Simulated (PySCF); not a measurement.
Radial density of Fm (fermium, neutral)

B3LYP, [Rn] 5f12 7s1 7p1, one real determinant (an excited configuration). All numbers are calculated (PySCF 2.14, the spin-free X2C one-electron Hamiltonian (Gaussian nucleus), in cc-pVDZ-X2C).

| r (bohr) | 4πr²ρ (e/bohr) | 4πr²(ρα − ρβ) |
| --- | --- | --- |
| 0.0111 | 137.5 | 0.0012 |
| 0.0187 | 136.9 | 0.0033 |
| 0.0314 | 196.1 | 0.0067 |
| 0.0529 | 171.7 | 0.0050 |
| 0.0889 | 184.6 | 0.0898 |
| 0.150 | 147.2 | 0.4239 |
| 0.252 | 147.3 | 0.4752 |
| 0.423 | 62.43 | 0.1522 |
| 0.712 | 46.22 | 2.0126 |
| 1.20 | 18.74 | 1.5096 |
| 2.01 | 4.553 | 0.3203 |
| 3.39 | 0.7231 | 0.5047 |
| 5.70 | 0.2782 | 0.2767 |
| 9.59 | 0.02619 | 0.0262 |

Densities and radii are taken from the X2C orbitals without a picture-change correction, which distorts them close to the nucleus.

⟨L²⟩ = 26.03 against 42 for a pure I term, so this real determinant mixes terms. Spin-orbit coupling, absent here, splits the open shell strongly.
